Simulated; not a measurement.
Values are calculated unless marked as measured or tabulated.
Species: the americium ion Am3+. Configuration: [Rn] 5f5 6d1 (not the ground configuration).

Code: a radial shooting solver on a logarithmic mesh with Libxc functionals. Model: scalar-relativistic Kohn-Sham, Wu-Cohen GGA, spin-polarised, spherical densities, finite nucleus; open shells are filled with parallel spins first (spin-orbit coupling, left out, can overturn this in heavy ions); Fermi nuclear charge, rms radius 5.9048 fm.

Energy parts (hartree):
| part | energy |
|---|---|
| total | -30362.6955 |
| kinetic | 36150.8943 |
| electron-nucleus | -77159.7481 |
| Hartree | 11143.5570 |
| exchange-correlation | -497.3986 |

Orbitals (lengths in bohr, moments of r in powers of bohr; r(max) is where P^2 peaks):
orbital,occ.,eigenvalue (hartree),<r^2>,r(max)
1s up,1,-4609.226,0.0002390,0.007665
1s down,1,-4609.226,0.0002390,0.007665
2s up,1,-873.5941,0.003554,0.04596
2s down,1,-873.5926,0.003554,0.04596
2p up,3,-718.2227,0.003231,0.03962
2p down,3,-718.2214,0.003231,0.03962
3s up,1,-223.7812,0.02277,0.1303
3s down,1,-223.7590,0.02277,0.1303
3p up,3,-180.9619,0.02471,0.1339
3p down,3,-180.9388,0.02471,0.1339
3d up,5,-145.4760,0.02063,0.1096
3d down,5,-145.4574,0.02063,0.1096
4s up,1,-58.97595,0.1043,0.2897
4s down,1,-58.96076,0.1043,0.2897
4p up,3,-44.99629,0.1227,0.3110
4p down,3,-44.98327,0.1227,0.3111
4d up,5,-31.51450,0.1334,0.3138
4d down,5,-31.50007,0.1333,0.3138
4f up,7,-17.46214,0.1300,0.2707
4f down,7,-17.44006,0.1299,0.2708
5s up,1,-14.22994,0.4383,0.5969
5s down,1,-14.15607,0.4365,0.5961
5p up,3,-9.83498,0.5590,0.6646
5p down,3,-9.74010,0.5563,0.6633
5d up,5,-5.35672,0.7637,0.7463
5d down,5,-5.24349,0.7603,0.7442
5f up,5,-1.28300,1.705,0.9374
5f down,0,-1.16465,1.757,0.9355
6s up,1,-3.02679,2.040,1.250
6s down,1,-2.91413,2.061,1.253
6p up,3,-1.92852,3.030,1.487
6p down,3,-1.83350,3.086,1.495
6d up,1,-0.92595,6.109,2.009
6d down,0,-0.85807,6.407,2.035
7s up,0,-0.89185,10.27,2.802
7s down,0,-0.84122,10.61,2.871
7p up,0,-0.64091,15.95,3.540

The highest occupied level is 6d up at -25.196 eV. The configuration is held as typed, so some empty levels lie below it. The density falls to 0.001 e/bohr^3 at r = 3.67 bohr. The spin density at the nucleus is -31.79 e/bohr^3 (1s 0.00, 2s -2.79, 3s -14.99, 4s 14.28, 5s -62.15, 6s 33.87). Spin moment in Bohr magnetons: 6.

The calculation behind this took 0.62 s of wall time on one thread (processor not recorded).
